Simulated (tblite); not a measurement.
A geometry optimisation, step by step.

Species: CH12OSi5.
Atom-mapped SMILES: `[CH3:1][Si@H:2]1[SiH2:3][O:4][SiH2:5][SiH2:6][SiH2:7]1` (hydrogens: H8, H9, H10 on C1; H11 on Si2; H12, H13 on Si3; H14, H15 on Si5; H16, H17 on Si6; H18, H19 on Si7)

Computed with GFN2-xTB (tblite), gas phase: L-BFGS steps from a force-field or distance-geometry start until the largest atomic force falls under 0.01 eV/Å. 5 of its 130 geometries are shown.

Step 0: E = -571.0695 eV, largest atomic force 2.484 eV/Å
```
atom  x, y, z in Å  |  force x, y, z in eV/Å
C1     -2.754   -0.439   -0.688   -2.054  -0.119  -0.447
Si2    -1.305   -0.385    0.441    0.088  -0.306   1.345
Si3     0.227   -1.855   -0.245    0.806  -0.948   0.662
O4      1.669   -1.579    0.634   -0.574   0.871  -2.254
Si5     2.562   -0.386   -0.190    0.861  -1.386   0.670
Si6     1.761    1.661    0.142    0.570   1.012   0.319
Si7    -0.453    1.680    0.448   -0.778   1.251   0.363
H8     -3.656   -0.795   -0.135    0.587   0.231  -0.533
H9     -3.030    0.546   -1.105    0.200  -0.626   0.050
H10    -2.566   -1.158   -1.482   -0.258   0.216  -0.176
H11    -1.761   -0.791    1.780   -0.128   0.016   0.129
H12     0.441   -1.657   -1.681    0.120  -0.259  -0.063
H13    -0.293   -3.209   -0.045    0.554  -0.127   0.020
H14     3.957   -0.414    0.273   -0.209  -0.463   0.064
H15     2.585   -0.666   -1.626    0.122  -0.201  -0.008
H16     2.422    2.241    1.329    0.048   0.130  -0.210
H17     2.053    2.499   -1.017    0.252   0.188  -0.057
H18    -0.744    2.241    1.770   -0.144   0.332  -0.025
H19    -1.125    2.474   -0.595   -0.066   0.188   0.150
```

Step 32: E = -572.2869 eV, largest atomic force 0.104 eV/Å
```
atom  x, y, z in Å  |  force x, y, z in eV/Å
C1     -2.940   -0.473   -0.688    0.022   0.026  -0.014
Si2    -1.389   -0.427    0.446   -0.074  -0.022   0.012
Si3     0.127   -2.010   -0.310   -0.042   0.039  -0.008
O4      1.587   -1.372    0.033    0.002  -0.056  -0.031
Si5     2.783   -0.304   -0.265   -0.062  -0.005  -0.033
Si6     1.859    1.763    0.181    0.037   0.078   0.011
Si7    -0.455    1.731    0.519   -0.008   0.014   0.018
H8     -3.820   -0.822   -0.152    0.088   0.001  -0.055
H9     -3.178    0.509   -1.089    0.005   0.013   0.072
H10    -2.786   -1.128   -1.544   -0.041  -0.031   0.059
H11    -1.898   -0.761    1.803    0.037   0.003  -0.062
H12     0.052   -2.160   -1.773    0.045  -0.030  -0.020
H13     0.211   -3.357    0.253    0.002   0.008   0.036
H14     3.871   -0.821    0.570   -0.022   0.029  -0.047
H15     3.136   -0.474   -1.683    0.059  -0.027   0.055
H16     2.554    2.400    1.319   -0.034  -0.031  -0.011
H17     2.167    2.701   -0.917    0.024  -0.028   0.000
H18    -0.774    2.418    1.782   -0.031   0.009   0.029
H19    -1.117    2.597   -0.477   -0.006   0.009  -0.010
```

Step 64: E = -572.3045 eV, largest atomic force 0.038 eV/Å
```
atom  x, y, z in Å  |  force x, y, z in eV/Å
C1     -2.957   -0.448   -0.676    0.004  -0.002   0.004
Si2    -1.370   -0.425    0.397    0.017   0.017   0.012
Si3     0.116   -2.037   -0.355    0.000  -0.002   0.002
O4      1.593   -1.383   -0.148   -0.005   0.001   0.000
Si5     2.788   -0.286   -0.294    0.000  -0.011   0.005
Si6     1.849    1.771    0.173    0.014   0.005  -0.005
Si7    -0.465    1.745    0.504   -0.003  -0.038  -0.001
H8     -3.803   -0.832   -0.116   -0.001  -0.002  -0.003
H9     -3.221    0.550   -1.014   -0.009  -0.004   0.008
H10    -2.842   -1.071   -1.559   -0.002   0.009  -0.008
H11    -1.827   -0.784    1.763   -0.005   0.002  -0.002
H12     0.016   -2.361   -1.786    0.000   0.000  -0.003
H13     0.211   -3.301    0.379    0.002   0.002  -0.004
H14     3.801   -0.790    0.637   -0.001   0.004   0.000
H15     3.313   -0.447   -1.655    0.000   0.003  -0.002
H16     2.522    2.360    1.345   -0.001   0.001   0.006
H17     2.198    2.726   -0.894    0.004   0.000  -0.006
H18    -0.803    2.399    1.782   -0.009   0.010   0.008
H19    -1.132    2.624   -0.476   -0.004   0.005  -0.011
```

Step 97: E = -572.3154 eV, largest atomic force 0.648 eV/Å
```
atom  x, y, z in Å  |  force x, y, z in eV/Å
C1     -2.984   -0.411   -0.580   -0.377   0.032  -0.177
Si2    -1.359   -0.446    0.426    0.023   0.033  -0.033
Si3     0.108   -2.049   -0.370    0.002   0.014  -0.008
O4      1.575   -1.372   -0.173    0.012  -0.021  -0.008
Si5     2.800   -0.303   -0.259   -0.007  -0.014   0.006
Si6     1.873    1.766    0.179   -0.041  -0.017  -0.018
Si7    -0.459    1.726    0.374   -0.002   0.057   0.026
H8     -3.632   -1.266   -0.323    0.286   0.425  -0.213
H9     -3.547    0.513   -0.355    0.249  -0.547  -0.188
H10    -2.793   -0.439   -1.669   -0.171   0.025   0.625
H11    -1.765   -0.803    1.809   -0.017   0.053  -0.023
H12    -0.005   -2.343   -1.806    0.008  -0.027   0.012
H13     0.233   -3.318    0.352   -0.014  -0.008  -0.026
H14     3.759   -0.819    0.721    0.017  -0.011   0.012
H15     3.386   -0.481   -1.592   -0.003   0.008   0.000
H16     2.496    2.351    1.380   -0.017  -0.009   0.016
H17     2.292    2.711   -0.870   -0.006   0.028  -0.016
H18    -0.925    2.527    1.523    0.030  -0.003   0.001
H19    -1.062    2.465   -0.758    0.027  -0.019   0.013
```

Step 129: E = -572.3506 eV, largest atomic force 0.010 eV/Å
```
atom  x, y, z in Å  |  force x, y, z in eV/Å
C1     -2.996   -0.457   -0.552   -0.003  -0.002   0.006
Si2    -1.350   -0.391    0.411   -0.004  -0.001   0.003
Si3     0.091   -2.023   -0.378    0.001   0.000  -0.003
O4      1.579   -1.401   -0.156   -0.002   0.000   0.001
Si5     2.799   -0.325   -0.241   -0.002  -0.009  -0.005
Si6     1.882    1.753    0.175    0.003   0.000   0.002
Si7    -0.451    1.779    0.329    0.003  -0.003   0.000
H8     -3.451   -1.442   -0.506    0.002  -0.001  -0.001
H9     -3.710    0.252   -0.144   -0.007   0.006   0.000
H10    -2.855   -0.210   -1.601    0.003  -0.005  -0.002
H11    -1.735   -0.692    1.812    0.002   0.000   0.005
H12    -0.013   -2.311   -1.816    0.005  -0.001  -0.004
H13     0.160   -3.308    0.324    0.002   0.002   0.000
H14     3.756   -0.843    0.741    0.000   0.000   0.000
H15     3.386   -0.500   -1.575    0.000   0.000   0.000
H16     2.474    2.309    1.406   -0.004   0.004   0.000
H17     2.343    2.707   -0.850    0.003   0.002   0.003
H18    -0.901    2.613    1.459   -0.001  -0.002  -0.004
H19    -1.017    2.500   -0.829    0.000   0.009  -0.003
```

Problem. Summarise the path.

Solution. The energy falls by 1.2811 eV from step 0 to step 129; nine tenths of that is first reached at step 18. It rises by more than 0.2 meV at steps 82, 85, 88, 91, 94, 97 and 100. The largest force goes from 2.484 to 0.010 eV/Å. Among the bonds Si2–Si7 changes most, from 2.234 to 2.350 Å; the atoms move by 0.590 Å rms after alignment.

Problem. Follow the three bonds and two angles with the largest change from start to end.

Solution. 
| step | E above end (eV) | largest force (eV/Å) | Si2–Si7 (Å) | Si6–Si7 (Å) | Si5–Si6 (Å) | Si3–O4–Si5 (°) | Si2–Si3–H13 (°) |
| --- | --- | --- | --- | --- | --- | --- | --- |
| 0 | 1.2811 | 2.484 | 2.234 | 2.234 | 2.223 | 107.8 | 108.9 |
| 6 | 0.4286 | 0.539 | 2.360 | 2.348 | 2.303 | 130.6 | 117.4 |
| 11 | 0.1915 | 0.383 | 2.346 | 2.339 | 2.336 | 130.6 | 121.9 |
| 17 | 0.1318 | 0.231 | 2.366 | 2.350 | 2.297 | 135.2 | 124.7 |
| 22 | 0.0984 | 0.140 | 2.357 | 2.344 | 2.316 | 141.9 | 126.7 |
| 28 | 0.0768 | 0.179 | 2.356 | 2.343 | 2.306 | 145.4 | 123.7 |
| 34 | 0.0585 | 0.119 | 2.354 | 2.338 | 2.310 | 154.0 | 122.4 |
| 39 | 0.0534 | 0.083 | 2.354 | 2.341 | 2.306 | 154.6 | 121.0 |
| 45 | 0.0486 | 0.054 | 2.357 | 2.340 | 2.311 | 156.4 | 119.0 |
| 50 | 0.0472 | 0.048 | 2.349 | 2.340 | 2.308 | 156.9 | 118.9 |
| 56 | 0.0465 | 0.028 | 2.354 | 2.340 | 2.309 | 158.2 | 118.5 |
| 62 | 0.0461 | 0.015 | 2.353 | 2.338 | 2.310 | 157.6 | 118.6 |
| 67 | 0.0457 | 0.023 | 2.352 | 2.337 | 2.309 | 157.7 | 118.8 |
| 73 | 0.0449 | 0.036 | 2.351 | 2.335 | 2.311 | 157.0 | 119.1 |
| 79 | 0.0424 | 0.099 | 2.348 | 2.340 | 2.309 | 158.3 | 119.4 |
| 84 | 0.0380 | 0.056 | 2.349 | 2.336 | 2.310 | 159.7 | 119.6 |
| 90 | 0.0321 | 0.063 | 2.351 | 2.336 | 2.309 | 160.6 | 119.8 |
| 95 | 0.0269 | 0.082 | 2.351 | 2.338 | 2.309 | 160.9 | 119.6 |
| 101 | 0.0181 | 0.089 | 2.351 | 2.339 | 2.309 | 160.3 | 119.0 |
| 107 | 0.0097 | 0.178 | 2.353 | 2.338 | 2.310 | 158.1 | 117.9 |
| 112 | 0.0047 | 0.068 | 2.350 | 2.336 | 2.310 | 158.3 | 118.8 |
| 118 | 0.0021 | 0.046 | 2.351 | 2.336 | 2.311 | 157.4 | 118.9 |
| 123 | 0.0007 | 0.023 | 2.350 | 2.338 | 2.310 | 158.5 | 118.8 |
| 129 | 0.0000 | 0.010 | 2.350 | 2.338 | 2.310 | 158.4 | 119.0 |

The cost below is that of the whole relaxation. The run took 1.6 s of wall time on an Arm Neoverse V1 with one thread, no GPU, shared host.
